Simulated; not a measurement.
The numbers below are computed, except where a source is named.
All-electron atom: As3+ in [Ar] 3d10 4s2. Code: a radial shooting solver on a logarithmic mesh with Libxc functionals. Model: Dirac Kohn-Sham, PBE, spin-unpolarised, spherical densities, point nucleus.

Radial electron density D(r) = 4 pi r^2 rho(r):

```
   r/bohr * D(r) (the largest magnitude, 46.7, reaches the edge; | marks zero)
 0.002944 |  *
 0.003833 |    *
 0.005031 |       *
 0.006551 |          *
  0.00853 |                *
   0.0112 |                       *
  0.01458 |                               *
  0.01898 |                                       *
  0.02472 |                                             *
  0.03245 |                                               *
  0.04225 |                                            *
  0.05502 |                                        *
  0.07164 |                                      *
  0.09403 |                                            *
   0.1224 |                                                     *
   0.1594 |                                                      *
   0.2076 |                                           *
   0.2725 |                              *
   0.3548 |                             *
    0.462 |                                   *
   0.6064 |                               *
   0.7897 |                   *
    1.028 |        *
    1.339 |   *
    1.757 | *
    2.288 |*
     2.98 *
     3.88 *
    5.093 *
```

D(r) has 3 maxima, at r = 0.0319, 0.144, 0.493 bohr, and minima at 0.0672, 0.312 bohr, inside which lie 2.10, 11.01 electrons.

The run behind this took 0.1 s of wall time on one thread (processor not recorded).
